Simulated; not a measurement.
Reactions of CH4F2OSi, SMILES `O[SiH2]C(F)F`.

Computed with an electronic-structure code on PBE0-D4/def2-TZVP structures; ΔE is electronic, products minus reactants. CCSD(T)/CBS is the MP2 limit (def2-TZVPP, def2-QZVPP) plus CCSD(T) − MP2 in def2-TZVPP, frozen cores. This one scheme is used for every species. Functionals use def2-TZVPP. For Ge, Ti outer-core shells are correlated without core-valence functions, which leaves a few kJ/mol of doubt a bond. Scalar relativity is left out up to krypton. One conformer a species, not always the lowest.

```json
{"reaction": "`O[SiH2]C(F)F` + `COC#C[SiH3]` → `O[SiH2]C#C[SiH3]` + `COC(F)F`", "ωB97X-V (kJ/mol)": "-124"}
{"reaction": "`O[SiH2]C(F)F` + `O[Si](F)(Cl)Cl` → `O[SiH2]O[Si](F)(Cl)Cl` + `FCF`", "ωB97X-V (kJ/mol)": "-154"}
{"reaction": "`O[SiH2]C(F)F` + H₂ → `FCF` + `O[SiH3]`", "ωB97X-V (kJ/mol)": "-44"}
{"reaction": "`O[SiH2]C(F)F` + NH₃ → `NC(F)[SiH2]O` + H–F", "ωB97X-V (kJ/mol)": "-17"}
{"reaction": "`O[SiH2]C(F)F` + `OBN[SiH3]` → `OBN[SiH2]O` + `FC(F)[SiH3]`", "ωB97X-V (kJ/mol)": "-3"}
{"reaction": "`O[SiH2]C(F)F` + `FBSCF` → `O[SiH2]SBF` + `FCC(F)F`", "ωB97X-V (kJ/mol)": "-117"}
{"reaction": "`O[SiH2]C(F)F` + `[OH][GeH2][OH]` → `O[SiH2][O][GeH2][OH]` + `FCF`", "ωB97X-V (kJ/mol)": "-154"}
{"reaction": "`O[SiH2]C(F)F` + `[CH3][Ti]([OH])([Cl])[Cl]` → `C[SiH2]C(F)F` + `[OH][Ti]([OH])([Cl])[Cl]`", "ωB97X-V (kJ/mol)": "-61"}
{"reaction": "`O[SiH2]C(F)F` + `CCF` → `CC(F)C(F)F` + `O[SiH3]`", "ωB97X-V (kJ/mol)": "-14"}
{"reaction": "`O[SiH2]C(F)F` + `CNC` → `CN(C)[SiH2]O` + `FCF`", "ωB97X-V (kJ/mol)": "-91"}
```

Question: Give the CCSD(T)/CBS values in the same order. (Estimate.)

Answer: the program gave: -134, -160, -45, -26, -4, -120, -159, -51, -13, -96 kJ/mol.

Largest T1 diagnostic: 0.024, for `[OH][Ti]([OH])([Cl])[Cl]`.

Wall times of runs on species here (2 to 14 atoms): PBE0-D4/def2-TZVPP single point (27 runs), 0.05 to 7.5 s each on 2 to 4 threads, plus one NVIDIA H100 GPU for one of the runs; PBE0-D4/def2-TZVP vibrational analysis (21 runs), 0.15 s to 4 min each on 2 to 4 threads, plus one NVIDIA H100 GPU for one of the runs. They ran on various AMD EPYC, Arm Neoverse and Intel Xeon processors (where recorded). Some hosts and some GPUs were shared with other jobs. The program was a development build.
